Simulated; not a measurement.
Reactions of Cl2FHSi (`F[SiH](Cl)Cl`).

Gas-phase electronic energies from the program, PBE0-D4/def2-TZVP geometries. CCSD(T)/CBS is the MP2 limit (def2-TZVPP, def2-QZVPP) plus CCSD(T) − MP2 in def2-TZVPP, frozen cores. This one scheme is used for every species, atoms too. Functionals use def2-TZVPP. B3LYP here is the variant with VWN-RPA as its local correlation; programs differ in this. Open shells (•) are unrestricted, without spin–orbit coupling. Spin–orbit coupling would lower the free atoms: a little for Cl, F. For Ge outer-core shells are correlated without core-valence functions, so the limit isn't a true one: a few kJ/mol of doubt a bond, and 10 to 20 or more in all where bonds break to atoms. Scalar relativity is left out up to krypton. One conformer a species, not always the lowest.

```tsv
reaction	B3LYP-D4 (kJ/mol)	HF/CBS(def2) (kJ/mol)	B2PLYP (kJ/mol)	CCSD(T)/CBS(def2) (kJ/mol)
`F[SiH](Cl)Cl` + CH₃SH → `CS[SiH](Cl)Cl` + H–F	78	112	87	74
`F[SiH](Cl)Cl` → `F[Si]Cl` + HCl	233	250	237	247
`F[SiH](Cl)Cl` → Cl• + `F[SiH]Cl`•	464	369	468	491
`F[SiH](Cl)Cl` + `[OH][GeH3]` → `Cl[SiH](Cl)[O][GeH3]` + H–F	9	16	15	6
`F[SiH](Cl)Cl` + `[SH][GeH3]` → `F[SiH](Cl)[S][GeH3]` + HCl	29	47	35	27
`F[SiH](Cl)Cl` → F• + `Cl[SiH]Cl`•	637	500	646	666
`F[SiH](Cl)Cl` + H₂ → `F[SiH2]Cl` + HCl	82	65	78	82
`F[SiH](Cl)Cl` + H–F → `F[SiH](F)Cl` + HCl	-53	-68	-56	-50
```

Largest T1 diagnostic: 0.014, for `F[Si]Cl`.

Wall-clock times of runs on species here (2 to 9 atoms): PBE0-D4/def2-TZVPP single point (15 runs), 0.05 to 9.5 s each; PBE0-D4/def2-TZVP vibrational analysis (15 runs), 0.15 s to 8.4 min each. They ran on 2 to 4 threads of various AMD EPYC, Arm Neoverse and Intel Xeon processors (where recorded). Some hosts were shared, so the times are rough. The program was a development build.
